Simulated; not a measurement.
Results at the PBE0-D4/def2-TZVP geometry: HOMO–LUMO gap (B3LYP/def2-TZVPP) 5.72 eV; HOMO–LUMO gap (PBE0/def2-TZVPP) 6.19 eV; HOMO–LUMO gap (ωB97M-V/def2-TZVPP) 10.35 eV.

Each molecule was computed in one conformer, which needn't be the lowest.

(1) Which molecule gave them?
A. `[SiH3]N=C1CC1`
B. `[CH3][Al]1[SiH2]N[C]1=N`
C. `C=[N][SnH2][CH3]`
D. `C[SiH](S)CO`

Answers

(1) C. The others give `C[SiH](S)CO`: 7.22, 7.75, 11.67; `[CH3][Al]1[SiH2]N[C]1=N`: 4.03, 4.41, 8.26; `[SiH3]N=C1CC1`: 5.44, 5.87, 10.29.

B3LYP here is the variant with VWN-RPA as its local correlation; programs differ in this.

Wall times of runs on species here: PBE0-D4/def2-TZVP relaxation (4 runs), 22 to 45 s each. They ran on 4 threads of Arm Neoverse V1 or Arm Neoverse V2. Shared hosts; development build.
